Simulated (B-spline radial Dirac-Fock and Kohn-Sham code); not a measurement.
## Two-hole binding energies of Cm³²⁺

System: the Cm³²⁺ ion in the configuration [Kr] 4d10 4f14 5s2 5p2.

Method: multi-electron Dirac-Fock with separately optimised hole states, Breit and Lamb-shift corrections added in first order. Computed with a radial atomic solver. U is the two-hole binding energy less the two single-hole energies, the effective repulsion of the holes after relaxation. Each two-hole energy is an average over J within one jj subconfiguration.

```
          holes  E(a) (eV)  E(b) (eV)  E(ab) (eV)  U (eV)
           1s⁻²   129233.9   129233.9    260702.7  2234.9
   1s⁻¹ 3p1/2⁻¹   129233.9     6913.9    136388.3   240.5
   1s⁻¹ 3p3/2⁻¹   129233.9     5809.5    135232.5   189.0
   1s⁻¹ 3d3/2⁻¹   129233.9     5194.9           ?       ?
   1s⁻¹ 3d5/2⁻¹   129233.9     4978.7    134386.3   173.7
        2p3/2⁻²    19959.9    19959.9     40281.8   362.0
   2s⁻¹ 3p3/2⁻¹    25522.8     5809.5     31492.8   160.5
2p1/2⁻¹ 3d5/2⁻¹    24645.6     4978.7     29798.5   174.3
   2p3/2⁻¹ 3s⁻¹    19959.9     7311.0     27439.0   168.1
        3p3/2⁻²     5809.5     5809.5     11739.1   120.1
3d3/2⁻¹ 3d5/2⁻¹     5194.9     4978.7     10312.5   138.9
        4d3/2⁻²     1846.2     1846.2      3756.7    64.3
4d3/2⁻¹ 4d5/2⁻¹     1846.2     1790.6      3701.1    64.3
4f5/2⁻¹ 4f7/2⁻¹     1412.9     1398.1      2878.6    67.5
```

**Question.** Give the missing two-hole energy and U.

**Answer.** E(ab) = 134613.6 eV and U = 184.8 eV.
